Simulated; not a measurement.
Results of a calculation; reference values are marked as such.
Cn, 112 electrons, occupied as [Rn] 5f14 6d10 7s1 7p1 (a chosen configuration; the ground configuration is not known).

Code: a radial shooting solver on a logarithmic mesh with Libxc functionals. Model: Dirac Kohn-Sham, AM05, spin-unpolarised, spherical densities, finite nucleus; open shells fill j = l - 1/2 first; Fermi nuclear charge, rms radius 6.07 fm (estimated from 0.836 A^(1/3) + 0.57 fm).

Energy parts (eV):
part                       energy
total                 -1288037.26
kinetic                1837207.41
electron-nucleus      -3566557.64
Hartree                 459864.63
exchange-correlation    -18551.67

Orbitals (lengths in bohr, moments of r in powers of bohr; r(max) is where P^2 peaks; r(90%) holds 90 % of the orbital's charge):
orbital  occ.  eigenvalue (eV)   <1/r>    r(max)      <r^2>  r(90%)
1s1/2       2        -191209.4   185.7  0.005286  0.0001412  0.0188
2s1/2       2        -38840.14   49.77   0.03466   0.002003  0.0652
2p1/2       2        -37885.46   50.53   0.02257   0.001286  0.0549
2p3/2       4        -27058.11   28.75   0.03459   0.002434  0.0728
3s1/2       2        -10396.45   17.42   0.09984    0.01325   0.159
3p1/2       2        -9918.069   17.51   0.09068    0.01154   0.151
3p3/2       4        -7302.090   11.71    0.1140    0.01751   0.184
3d3/2       4        -6538.979   11.62   0.08610    0.01281   0.163
3d5/2       6        -6091.459   10.75   0.09179    0.01432   0.171
4s1/2       2        -2961.391   7.407    0.2212    0.05965   0.329
4p1/2       2        -2725.375   7.347    0.2152    0.05773   0.327
4p3/2       4        -1980.518   5.372    0.2579    0.08185   0.387
4d3/2       4        -1609.936   5.206    0.2439    0.07765   0.383
4d5/2       6        -1489.555   4.898    0.2548    0.08450   0.399
4f5/2       6        -1002.818   4.686    0.2081    0.07235   0.381
4f7/2       8        -967.4150   4.571    0.2127    0.07535   0.388
5s1/2       2        -763.7430   3.423    0.4405     0.2306   0.639
5p1/2       2        -657.8222   3.326    0.4441     0.2388   0.654
5p3/2       4        -444.0980   2.558    0.5245     0.3356   0.774
5d3/2       4        -289.0818   2.355    0.5421     0.3791   0.833
5d5/2       6        -258.8403   2.226    0.5648     0.4135   0.871
5f5/2       6         -76.3685   1.851    0.6084     0.5754    1.06
5f7/2       8         -70.0416   1.802    0.6210     0.6041    1.09
6s1/2       2        -135.9204   1.515    0.8749     0.9650    1.31
6p1/2       2         -97.8377   1.403    0.9180      1.104    1.41
6p3/2       4         -53.8226   1.070     1.114      1.700    1.76
6d3/2       4         -11.3849  0.7910     1.344      3.172    2.50
6d5/2       6          -8.1337  0.7232     1.432      3.815    2.76
7s1/2       1         -10.2467  0.5305     2.062      6.678    3.56
7p1/2       1          -3.3774  0.4010     2.502      12.07    4.94
7p3/2       0          -0.9582  0.2530     3.654      31.41    8.19

The highest occupied level is 7p1/2 at -3.377 eV. Summed over all electrons, <r^2> = 82.52 bohr^2, which gives a Langevin (diamagnetic) susceptibility term of -65.4 x 10^-6 cm^3/mol. The electron density at the nucleus is 3.487e+07 e/bohr^3.

Time and hardware: the run behind this took 0.3 s (wall time) on one thread (processor not recorded).
